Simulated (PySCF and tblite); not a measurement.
Values are calculated unless marked as measured or tabulated.
C5H4O2, numbered as in [O:1]=[CH:2][c:3]1[cH:4][cH:5][cH:6][o:7]1.

The ensemble was built from 60 distance-geometry starts (ETKDG and KDG, MMFF94s, GFN2-xTB) and rests on GFN2-xTB geometries. Free energies are B3LYP-D3(BJ)/def2-TZVP (IEF-PCM, chloroform) single points with GFN2-xTB rigid-rotor and vibrational terms (modes under about 100 cm⁻¹ blended into free rotors). Symmetry numbers and mirror images are counted. Conformers within 3 kcal/mol (GFN2-xTB free energy) were kept, 10 at most. Couplings: B3LYP/6-31G* with pcJ-1 on H (gas phase; spin-dipole term only for pairs with B, N, F, Si or P). Couplings are for ¹H. H–H couplings come out 0.1 to 0.9 Hz lower than with pcJ-1 on all atoms. (PySCF 2.14, tblite 0.8.)

Torsions listed: O1–C2–C3–O7.

```tsv
conformer	shape	weight %
1	0°	59.7
2	180°	40.3
```

(1) Give the couplings in each conformer and the averages at 298.15 K (pairs that fast motion interchanges averaged).

## Answers

(1) 
```
 coupling  pairs    1    2  average (Hz)
³J(H4,H5)      1  4.1  4.2           4.1
³J(H5,H6)      1  1.8  1.8           1.8
```

Run time: the run behind this (11 atoms in its input) took 67 s (wall time) on one thread of Arm Neoverse V1. The host was shared, so the time is rough.
